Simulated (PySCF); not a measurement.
PySCF was given this input:
```python
from pyscf import gto, scf

mol = gto.M(
    atom='''
F    -0.444090   -1.337550   -1.301188
Sb    0.000000   -0.000000   -0.000000
F     1.861282   -0.221980   -0.407064
F     0.133269   -1.356846    1.349279
F    -0.133269    1.356846   -1.349279
F     0.444090    1.337550    1.301188
F    -1.861282    0.221980    0.407064
''',
    basis='3-21g',
    charge=-1,
    spin=0,
    verbose=4,
)

mf = scf.RHF(mol)
mf.kernel()
```

### Question
What total energy does HF/3-21G (PySCF) give?

### Answer
-6879.3278 Eh

### Question
Give the Mulliken (on the basis functions themselves) charges in atom order at the level HF/3-21G.

### Answer
F1 -0.60, Sb2 2.58, F3 -0.60, F4 -0.60, F5 -0.60, F6 -0.60, F7 -0.60
